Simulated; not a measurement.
Isolated molecules relaxed with PBE0-D4/def2-TZVP; ΔE leaves out vibrations. CBS: MP2 limit from def2 TZ/QZ plus the TZ coupled-cluster correction, frozen cores. This one scheme is used for every species. DFT in def2-TZVPP. For Ge outer-core shells are correlated without core-valence functions, which leaves a few kJ/mol of doubt a bond. Scalar relativity is left out up to krypton. Each species was taken in one conformer, which may not be the lowest.

`N[CH2][GeH2][NH2]` + HCl → `[NH2][GeH2][CH2]Cl` + NH₃  (substitution at a C–N bond)

```
             level  ΔE (kcal/mol)
           ωB97X-V           -5.4
           ωB97M-V           -5.7
    MP2/def2-TZVPP           -5.8
CCSD(T)/def2-TZVPP           -5.0
```

Problem. What does CCSD(T)/CBS give? (Estimate.)

Solution. Computed: -5.9 kcal/mol. The listed levels differ from it by 0.5, 0.2, 0.1, 0.9 kcal/mol.

Largest T1 diagnostic among the species: 0.010.

CCSD(T)/CBS has its own doubt, a few kJ/mol and more with outer-core shells, so smaller differences from it don't rank the levels.

Wall times of runs on species here (2 to 12 atoms): B97M-V/def2-TZVPP single point (2 runs), 0.7 to 1.2 s each on 2 threads; CCSD(T)/def2-TZVPP single point (4 runs), 0.25 s to 3.8 min each on 2 to 4 threads. They ran on AMD EPYC 7R13 or Arm Neoverse V1 (where recorded). Some hosts were shared, and the program was a development build.
